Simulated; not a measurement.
Cm0.5+, 95.5 electrons, occupied as [Rn] 5f(up 3.5, down 3.5) 6d(up 0.5, down 0.5) 7s(up 1, down 0.5) (fractional occupations, a model configuration).

Method: scalar-relativistic Kohn-Sham, BLYP, spin-polarised, spherical densities, finite nucleus; Fermi nuclear charge, rms radius 5.8153 fm; computed with a radial shooting solver on a logarithmic mesh with Libxc functionals.

Energy parts (hartree):
part                       energy
total                 -31200.4533
kinetic                37335.3860
electron-nucleus      -79544.1549
Hartree                11519.1685
exchange-correlation    -510.8528

Orbitals (lengths in bohr, moments of r in powers of bohr; r(max) is where P^2 peaks):
| orbital | occ. | eigenvalue (hartree) | r(max) | <r^2> |
|---|---|---|---|---|
| 1s up | 1 | -4730.213 | 0.007511 | 0.0002317 |
| 1s down | 1 | -4730.213 | 0.007511 | 0.0002317 |
| 2s up | 1 | -899.4372 | 0.04519 | 0.003441 |
| 2s down | 1 | -899.4371 | 0.04519 | 0.003441 |
| 2p up | 3 | -736.1382 | 0.03909 | 0.003148 |
| 2p down | 3 | -736.1381 | 0.03909 | 0.003148 |
| 3s up | 1 | -230.3968 | 0.1282 | 0.02205 |
| 3s down | 1 | -230.3967 | 0.1282 | 0.02205 |
| 3p up | 3 | -185.5071 | 0.1321 | 0.02404 |
| 3p down | 3 | -185.5070 | 0.1321 | 0.02404 |
| 3d up | 5 | -148.9681 | 0.1082 | 0.02009 |
| 3d down | 5 | -148.9680 | 0.1082 | 0.02009 |
| 4s up | 1 | -60.33135 | 0.2849 | 0.1008 |
| 4s down | 1 | -60.33124 | 0.2849 | 0.1008 |
| 4p up | 3 | -45.68702 | 0.3065 | 0.1190 |
| 4p down | 3 | -45.68689 | 0.3065 | 0.1190 |
| 4d up | 5 | -31.79337 | 0.3092 | 0.1291 |
| 4d down | 5 | -31.79323 | 0.3092 | 0.1291 |
| 4f up | 7 | -17.39068 | 0.2662 | 0.1250 |
| 4f down | 7 | -17.39055 | 0.2662 | 0.1250 |
| 5s up | 1 | -13.83137 | 0.5852 | 0.4202 |
| 5s down | 1 | -13.83121 | 0.5852 | 0.4202 |
| 5p up | 3 | -9.19994 | 0.6521 | 0.5375 |
| 5p down | 3 | -9.19977 | 0.6521 | 0.5375 |
| 5d up | 5 | -4.55181 | 0.7311 | 0.7343 |
| 5d down | 5 | -4.55150 | 0.7311 | 0.7343 |
| 6s up | 1 | -2.15951 | 1.231 | 2.021 |
| 6s down | 1 | -2.15880 | 1.231 | 2.020 |
| 6p up | 3 | -1.05976 | 1.483 | 3.196 |
| 6p down | 3 | -1.05816 | 1.482 | 3.185 |
| 5f up | 3.5 | -0.35432 | 0.9174 | 1.876 |
| 5f down | 3.5 | -0.35339 | 0.9173 | 1.865 |
| 7s up | 1 | -0.26265 | 3.170 | 15.15 |
| 7s down | 0.5 | -0.25449 | 3.166 | 15.34 |
| 6d up | 0.5 | -0.17535 | 2.241 | 10.72 |
| 6d down | 0.5 | -0.16908 | 2.226 | 10.74 |

The highest occupied level is 6d down at -4.601 eV. The density falls to 0.001 e/bohr^3 at r = 4.94 bohr. Spin moment in Bohr magnetons: 0.5. The electron density at the nucleus is 9.655e+06 e/bohr^3 (large components only).

Run time: the calculation behind this took 0.54 s on one thread (processor not recorded).
